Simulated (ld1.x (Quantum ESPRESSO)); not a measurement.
Fr TM: all-electron and pseudo phase curves

```json
{
  "Element": "francium (Fr)",
  "Generator": "ld1.x (Quantum ESPRESSO) 7.5",
  "Type": "norm-conserving Troullier–Martins (Kleinman–Bylander form)",
  "Functional": "LDA (PZ)",
  "Relativity": "scalar-relativistic",
  "Frozen core": "[Rn]",
  "Valence charge": "1",
  "Reference configuration": "6d0 7s1 7p0",
  "Partial waves": "7s (bound): rc 3.55 bohr; 7p (bound, empty): rc 3.85 bohr; 6d (bound, empty): rc 4.20 bohr",
  "Local potential": "all-electron potential smoothed inside 3.20 bohr (lloc = -1)",
  "Core correction": "none"
}
```

The phase is arctan(r·u′/u) with u = r·R(r), unwrapped; energies in Ry, scanned from -2 to 5 Ry. A pole is an energy at which the radial function vanishes at the test radius. The pseudo phase is shifted by a multiple of π to meet the all-electron one at the reference energy, and phase errors are pseudo minus all-electron; the curves can meet again beyond the range given. Levels narrower than the energy grid can be missing from the lists of poles.

Question: For each channel, where are the poles, and over which energies does the pseudopotential scatter like the atom?

Answer:

```json
{"channel": "s", "radius (bohr)": "4.55", "reference energy (Ry)": "-0.17", "poles, all-electron": "0.65, 3.84", "poles, pseudo": "-1.03, 0.62, 2.45", "unbroken range about the reference energy with phases within 0.05 rad": "-1.0 to 1.1", "phase error 1 Ry above the reference energy (rad)": "-0.019"}
{"channel": "p", "radius (bohr)": "4.55", "reference energy (Ry)": "-0.05", "poles, all-electron": "-0.86, 1.43, 4.88", "poles, pseudo": "2.24", "unbroken range about the reference energy with phases within 0.05 rad": "-0.1 to 0.1", "phase error 1 Ry above the reference energy (rad)": "+0.174"}
{"channel": "d", "radius (bohr)": "4.55", "reference energy (Ry)": "-0.02", "poles, all-electron": "0.42, 2.78", "poles, pseudo": "0.42, 2.61", "unbroken range about the reference energy with phases within 0.05 rad": "below 1.2", "phase error 1 Ry above the reference energy (rad)": "-0.015"}
```

Note: ghost states, extra bound levels that the all-electron valence spectrum of the same l lacks: s at -14.1 eV, p at -1.98 eV. A true bound ghost makes a file unfit for plane-wave use.

Phases in the p channel:

| E (Ry) | all-electron | pseudo |
| --- | --- | --- |
| -2.00 | 1.401 | -1.735 |
| -1.52 | 1.364 | -1.761 |
| -1.04 | 1.181 | -1.802 |
| -0.56 | -1.807 | -1.880 |
| -0.08 | -2.047 | -2.043 |
| 0.40 | -3.705 | -3.131 |
| 0.88 | -4.547 | -4.351 |
| 1.36 | -4.699 | -4.579 |
| 1.84 | -4.786 | -4.667 |
| 2.32 | -4.898 | -4.720 |
| 2.80 | -5.342 | -4.765 |
| 3.28 | -7.445 | -4.818 |
| 3.76 | -7.718 | -4.919 |
| 4.24 | -7.797 | -5.476 |
| 4.72 | -7.842 | -7.546 |

Run time: the run behind this took 2.6 s of wall time on one thread (processor not recorded).
